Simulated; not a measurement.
```yaml
crystal:
  periodic: [false, false, false]
  atoms:
    - {symbol: C, position_ang: [-0.619562, -0.011691, -1.590558]}
    - {symbol: C, position_ang: [0.341727, -0.011201, -0.409867]}
    - {symbol: C, position_ang: [0.595259, 1.251628, 0.221255]}
    - {symbol: Al, position_ang: [-0.083407, -1.724664, 0.896947]}
    - {symbol: S, position_ang: [-0.581683, -1.314811, 2.894857]}
    - {symbol: H, position_ang: [-1.576270, 0.252833, -1.288824]}
    - {symbol: H, position_ang: [-0.688208, -0.985299, -2.115831]}
    - {symbol: H, position_ang: [-0.270714, 0.690194, -2.405161]}
    - {symbol: H, position_ang: [1.396494, -0.425133, -0.787245]}
    - {symbol: H, position_ang: [0.833539, 2.177148, -0.647801]}
    - {symbol: H, position_ang: [1.377738, 1.108552, 1.004811]}
    - {symbol: H, position_ang: [-0.440127, 1.610495, 0.861235]}
    - {symbol: H, position_ang: [-0.259904, -3.133575, 0.280682]}
    - {symbol: H, position_ang: [-0.195657, 0.167417, 2.899199]}
basis:
  gaussian: {orbitals: def2-mTZVPP, point_charges: [{charge: 0.50, position_ang: [5.115, 0.428, -0.969]}]}
magnetization: {spin_polarized: true, initial_magnetization: 2}
hamiltonian: {xc: {name: PBEsol}, dispersion: d4}
scf: {lower_state_search: light}
```

```sh
$ dft run in.yaml --threads 4 --pin off --events-out ev --progress --plain --max-ram 10444MiB
```

It prints (some lines left out):

```
Functional definition: PBEsol
1553 factors; their error is unknown
mean field evaluation 1: about -20607.0588 eV, gradient 6.2e1 eV
mean field evaluation 2: about -20358.2045 eV, gradient 1.6e2 eV
mean field evaluation 4: about -20616.7898 eV, gradient 3.8e1 eV
mean field evaluation 8: about -20628.6268 eV, gradient 5.1e0 eV
mean field evaluation 16: about -20628.8215 eV, gradient 2.5e-1 eV
mean field evaluation 64: about -20626.0956 eV, gradient 2.6e0 eV
mean field -20628.82216778 eV, -758.0952319480 hartree, gradient 3.7e-6 eV, S^2 2.003186; 8 other end points of the search recorded, 0 dependent functions left out
reference -20628.82221696 eV, -758.0952337555 hartree; 29, 27 occupied and 122, 124 virtual orbitals, 1553 factors
Total energy: -20628.93133898 eV, -758.0992439156 hartree
```

Run time 7 s (4 threads of an Arm Neoverse V1 on a shared host); peak host memory 0.64 GiB.
